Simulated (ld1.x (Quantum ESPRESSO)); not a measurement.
# How hard is this Mg ultrasoft potential?

ld1.x (Quantum ESPRESSO) 7.5 input, shortened:

```
&input
   title='Mg', zed=12., rel=1, dft='PBE', iswitch=3,
   config='[Ne] 3s1 3p1'
 /
 &inputp
   pseudotype=3, tm=.true., lloc=-1, rcloc=0.75,
   nlcc=.true., new_core_ps=.true., rcore=0.70,
   which_augfun='PSQ', rmatch_augfun_nc=.true.
 /
4
2S  1  0   2.00   0.00  0.95  1.00  0.0
3S  2  0   1.00   0.00  0.95  1.00  0.0
2P  2  1   6.00   0.00  1.00  1.25  0.0
3P  3  1   1.00   0.00  1.00  1.25  0.0
 &test
   configts(1)='2s2 2p6 3s1 3p1'
 /
```

The pseudo-atom Hamiltonian at the reference potential is diagonalised in spherical Bessel functions j_l(qr) that vanish at 20 bohr, with q² up to the cutoff. All-electron valence levels (Ry): 2s -6.0210, 3s -0.4168, 2p -3.5776, 3p -0.1522.

**Question.** How do the lowest levels (Ry) of each channel move with the cutoff, and are there ghosts?

**Answer.**

```tsv
cutoff (Ry)	s #1	s #2	p #1	p #2	d #1	f #1	f #2	Σ f·Δε (mRy)
8	-4.6369	-0.3102	-1.9458	-0.0789	0.0281	0.0901	0.2094	12739.1
18	-5.7330	-0.3865	-3.2687	-0.1187	0.0280	0.0901	0.2094	2493.3
35	-5.9931	-0.4103	-3.5591	-0.1342	0.0280	0.0901	0.2094	191.5
50	-6.0191	-0.4151	-3.5762	-0.1406	0.0280	0.0901	0.2094	26.1
80	-6.0207	-0.4167	-3.5774	-0.1516	0.0280	0.0901	0.2094	3.0
120	-6.0210	-0.4168	-3.5776	-0.1521	0.0280	0.0901	0.2094	0.5
400	-6.0210	-0.4168	-3.5776	-0.1522	0.0280	0.0901	0.2094	0.0
```

Result: no extra level below or beside the all-electron valence levels (s, p, d, f tested); 10 mRy is reached at 70 Ry and 1 mRy at 100 Ry.

The run behind this needed 1.9 s of wall time on one thread (processor not recorded).
